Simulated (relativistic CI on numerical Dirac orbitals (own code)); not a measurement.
**Radial parameters of At⁴⁸⁺**

Method of calculation: Dirac-Coulomb-Breit CI, orbitals from a KLI potential per configuration, a model potential for QED, unscaled Slater integrals (own radial code, finite nucleus).

Slater integrals F^k, G^k are unscaled and averaged over j, outside the closed core [Ar] 3d10; ζ comes from projecting the Hamiltonian with its Breit term on Σ l·s of the shell.

- 4s2 4p6 4d: ζ(4d) = 129630 cm⁻¹; <r>(4d) = 0.3392, <r^2>(4d) = 0.1317 (bohr units).
- 4s2 4p6 4f: ζ(4f) = 25626 cm⁻¹; <r>(4f) = 0.312, <r^2>(4f) = 0.1097 (bohr units).
- 4s2 4p5 4d2: ζ(4p) = 1.0404e+06, F^2(4d,4d) = 294100, F^4(4d,4d) = 200560, F^2(4p,4d) = 293320, G^1(4p,4d) = 360880, G^3(4p,4d) = 231930, ζ(4d) = 129200 cm⁻¹; <r>(4p) = 0.3408, <r^2>(4p) = 0.1318, <r>(4d) = 0.3393, <r^2>(4d) = 0.1317 (bohr units).

Problem. Give the Racah parameters of the d shell in 4s2 4p5 4d2.

Solution. B = F²/49 − 5F⁴/441 = 3728 cm⁻¹ and C = 35F⁴/441 = 15917 cm⁻¹.

Averages of the first 10 configurations, taken without configuration mixing, which lowers the lowest level and can move excited configurations by several eV; other configurations of the list can lie among them:

```csv
Configuration,Parity,States,Average energy above the lowest level (eV)
4s2 4p6 4d,even,10,26.4
4s2 4p6 4f,odd,14,289.5
4s2 4p5 4d2,odd,270,317.8
4s2 4p5 4d 4f,even,840,578.0
4s 4p6 4d2,even,90,592.9
4s 4p6 4d 4f,odd,280,853.4
4s2 4p6 5s,even,2,789.0
4s2 4p6 5p,odd,6,909.3
4p6 4d3,even,120,1164.9
4p5 4d4,odd,1260,1452.4
```

The run behind this took 2.6 s of wall time on one thread of Arm Neoverse N1. The host was shared, so the time is rough.
